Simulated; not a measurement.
Consider the cleavage of the Zn–Si bond: `[CH3][Zn][SiH2]Cl` + H₂Te → `[CH3][Zn][TeH]` + `[SiH3]Cl`.

Calculated with an electronic-structure code (gas phase, PBE0-D4/def2-TZVP geometries, no zero-point term in ΔE). CBS: MP2 limit from def2 TZ/QZ plus the TZ coupled-cluster correction, frozen cores. This one scheme is used for every species. Functionals use def2-TZVPP. def2 core potentials past Kr. For Te outer-core shells are correlated without core-valence functions, which leaves a few kJ/mol of doubt a bond. Scalar relativity is left out up to krypton. Each species was taken in one conformer, which may not be the lowest.

```
       level  ΔE (kcal/mol)
     PBE0-D4          -23.9
MP2/def2-SVP          -27.8
```

Problem. What does CCSD(T)/CBS give? (Best estimate.)

Solution. The calculation gave: -26.7 kcal/mol. The listed levels differ from it by 2.8, -1.1 kcal/mol.

Largest T1 diagnostic among the species: 0.013.

From r2SCAN to r2SCAN0 (25 % exact exchange), in def2-TZVPP and without D4, ΔE moves by −1.4 kcal/mol. In def2-TZVPP, CCSD(T) changes the Hartree–Fock value by +5.4 kcal/mol (the triples alone add +0.4 kcal/mol) and MP2 by +2.7 kcal/mol. Leaving LDA and LC-ωPBE aside and taking each functional with its dispersion term where it has one, the values, not all of them listed here, spread over 5.1 kcal/mol, from BHLYP-D4 to revPBE-D4.

Wall times of runs on species here (3 to 9 atoms): CCSD(T)/def2-SVP single point (2 runs), 0.25 to 0.91 s each on 2 threads; PBE0-D4/def2-TZVP vibrational analysis (4 runs), 1.5 s to 2.1 min each on 2 to 4 threads. They ran on Arm Neoverse V2 or virtual AMD Turin (where recorded). Some hosts were shared with other jobs. The program was a development build.
